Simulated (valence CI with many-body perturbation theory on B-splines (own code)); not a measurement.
## Questions on Cn⁴⁶⁺

Calculated by valence CI with perturbative core correlation (CI+MBPT): six valence electrons over a frozen Dirac-Fock core [Kr] 4d10 4f14, radial functions for each j: 9 s, 9 p, 8 d, 6 f, 3 g, 1 h, with the one-electron correlation potential Σ1 (screened to all orders), the two-electron term Σ2, the three-electron term Σ3, Breit, model QED; selected single and double excitations, second order for the rest, scaled by the run's own slope (own B-spline code, finite nucleus).

No measured spectrum was set against this ion. As an estimate, large intervals hold to a few tenths of a per cent, small ones and those within an open d or f shell to about a per cent. The list stops below the first excitations out of the core. The start configuration was taken from a lighter ion of the sequence.

Levels are named by their leading jj configuration (3d3/2^4 stands for four electrons in 3d with j = 3/2), which in mixed levels can hold well under half, so a name can repeat and another be missing.

Rates and lifetimes use the calculated energies. Strong lines usually hold to 10 to 20 %, long lifetimes can be off by a factor of two.

Problem. What is the ground level?

Solution. (5s^2 5p1/2^2 5p3/2^2) J=2, composition 67 % 5s²5p⁴ ³P + 32 % 5s²5p⁴ ¹D, g = 1.333.

Problem. Name the longest-lived excited levels whose lifetime is computed, and their main decay.

Solution. (5s^2 5p1/2^2 5p3/2 5d3/2) J=0 at 1374700 cm⁻¹ lives 19.3 s, mostly by M2 to (5s^2 5p1/2^2 5p3/2^2) J=2; (5s^2 5p1/2^2 5p3/2^2) J=0 at 63094 cm⁻¹ lives 170 ms, mostly by E2 to (5s^2 5p1/2^2 5p3/2^2) J=2; (5s^2 5p1/2^2 5p3/2 5d5/2) J=4 at 1719400 cm⁻¹ lives 2.21 μs, mostly by M1 to (5s^2 5p1/2^2 5p3/2 5d3/2) J=3.

Problem. What are the static dipole polarisabilities of the lowest levels?

Solution. (5s^2 5p1/2^2 5p3/2^2) J=2 0.0448; (5s^2 5p1/2^2 5p3/2^2) J=0 0.0447 bohr³, of which the core gives 0.00787.

Problem. How well does LS coupling describe the low levels?

Solution. Among the lowest 14 levels the leading LS term, summed over configurations, holds 52 % on average. For single configurations the figures are 52 % in LS and 99 % in jj coupling. Terms mix most in the J = 3 level at 1385000 cm⁻¹, where the leading one holds 28 %.

Problem. What is the ionisation energy?

Solution. 1936.2 eV.

Problem. Where does the other parity begin?

Solution. At (5s^2 5p1/2^2 5p3/2 5d3/2) J=2, 1356000 cm⁻¹.

Problem. Among levels below 2968300 cm⁻¹, which E1 lines absorb most strongly from the ground level?

Solution. to (5s^2 5p1/2^2 5p3/2 5d5/2) J=3 at 5.486 nm, f = 0.967; to (5s^2 5p1/2^2 5p3/2 5d5/2) J=2 at 5.705 nm, f = 0.263; to (5s^2 5p1/2^2 5p3/2 5d3/2) J=1 at 7.231 nm, f = 0.0310.

The run behind this needed 7.6 min on one thread of Intel Xeon at 2.3 GHz. The host was shared with other jobs, which can slow a run.
